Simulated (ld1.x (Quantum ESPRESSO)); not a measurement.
# dysprosium: RRKJ pseudisation with LDA (PZ), scalar-relativistic reference atom.

ld1.x (Quantum ESPRESSO) 7.5 input, shortened:

```
&input
   title='Dy', zed=66., rel=1, dft='PZ', iswitch=3,
   config='[Xe] 4f10 5d1 6s1 6p0'
 /
 &inputp
   pseudotype=2, tm=.false., lloc=0,
   nlcc=.false.
 /
4
5P  2  1   6.00   0.00  2.30  2.30  0.0
5D  3  2   1.00   0.00  0.60  0.60  0.0
4F  4  3  10.00   0.00  0.90  0.90  0.0
5S  1  0   2.00   0.00  1.95  1.95  0.0
 &test
   configts(1)='4f10 5s2 5p6 5d1 6s1 6p0'
 /
```

Occupied shells without a wave of their own: 6s. They enter only through the test configuration that unscreens the potential.

(1) Does this generation succeed?

Answers

(1) No. ld1.x (Quantum ESPRESSO) 7.5 stopped with "run_pseudo: Errors in PS-KS equation": the pseudo-atom solver did not find the valence states with the expected number of nodes, which is the usual sign of a ghost state. The 5d radius of 0.60 bohr lies inside the outermost node of the all-electron wave at 0.76 bohr. Before that it printed "Warning: n=3, l=2 expected 0 nodes, found 1".

Time and hardware: the run behind this lasted 1.1 s of wall time on one thread (processor not recorded).
